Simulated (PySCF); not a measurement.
All of these have the formula C4H7NSi. The calculation used TDDFT PBE0/def2-SVPD, vertical, gas phase, core orbitals frozen in the response (PySCF). Geometries: GFN2-xTB; one conformer of each isolated species. Triplets are in the Tamm–Dancoff approximation.

A. `C/C=C\[SiH2]C#N`
B. `C=C1CC=N[SiH2]1`
C. `[H]/N=C(\C)C#C[SiH3]`
D. `C/C=C/[SiH2]C#N`

Lowest singlet levels (six at most, fewer where fewer were computed) with oscillator strengths:

1. 6.47 eV (f 0.158); 6.55 eV (f 0.073); 6.66 eV (f 0.015); 6.85 eV (f 0.047); 7.16 eV (f 0.002); 7.38 eV (f 0.014); T1 4.12 eV
2. 4.57 eV (f 0.001); 4.98 eV (f 0.000); 5.57 eV (f 0.193); 6.21 eV (f 0.001); 6.72 eV (f 0.003); 7.22 eV (f 0.090); T1 3.77 eV
3. 4.49 eV (f 0.001); 5.19 eV (f 0.000); 6.12 eV (f 0.039); 6.17 eV (f 0.005); 6.50 eV (f 0.021); 6.61 eV (f 0.003); T1 3.87 eV
4. 6.60 eV (f 0.090); 6.83 eV (f 0.046); 6.92 eV (f 0.019); 7.00 eV (f 0.380); 7.15 eV (f 0.012); 7.47 eV (f 0.015); T1 4.26 eV

Task: Which spectrum belongs to which structure?

Result: 1 = A, 2 = C, 3 = B, 4 = D.
- A: S1 at 6.47 eV, HOMO→LUMO (64%), HOMO→LUMO+1 (18%), HOMO→LUMO+2 (8%); Löwdin shares by element: HOMO carbon 79% or more, silicon 5% (atoms not listed hold the other 16%); LUMO carbon 57% or more, silicon 18% (atoms not listed hold the other 25%); HOMO -8.06 and LUMO -0.98 eV.
- B: S1 at 4.49 eV, HOMO→LUMO (50%), HOMO→LUMO+1 (50%); Löwdin shares by element: HOMO nitrogen 57%, carbon 19% or more, silicon 8% (atoms not listed hold the other 15%); LUMO carbon 61% or more, silicon 9% (atoms not listed hold the other 30%); HOMO -6.99 and LUMO -0.64 eV; point group Cs, 1 of its 6 listed states under f = 0.0005.
- C: S1 at 4.57 eV, HOMO→LUMO (98%); Löwdin shares by element: HOMO nitrogen 65%, carbon 19% or more, hydrogen 8% or more; LUMO carbon 54% or more, nitrogen 26% (atoms not listed hold the other 20%); HOMO -7.78 and LUMO -1.43 eV.
- D: S1 at 6.60 eV, HOMO→LUMO+1 (59%), HOMO→LUMO (36%); Löwdin shares by element: HOMO carbon 79% or more, silicon 5% (atoms not listed hold the other 16%); LUMO carbon 62% or more, silicon 12% (atoms not listed hold the other 26%); HOMO -8.14 and LUMO -0.82 eV.
B and C have S1 within 0.08 eV of each other; their strongest listed levels stand at 6.12 eV (f 0.039) and 5.57 eV (f 0.193).
A and D have S1 within 0.14 eV of each other; their strongest listed levels stand at 6.47 eV (f 0.158) and 7.00 eV (f 0.380).

Time and hardware: 4 timed runs behind this (TDDFT PBE0/def2-SVPD; inputs of 13 atoms) needed 20 to 40 s of wall time each, on one thread of Arm Neoverse N1 or Arm Neoverse V2. The hosts were shared with other jobs, which can slow a run.
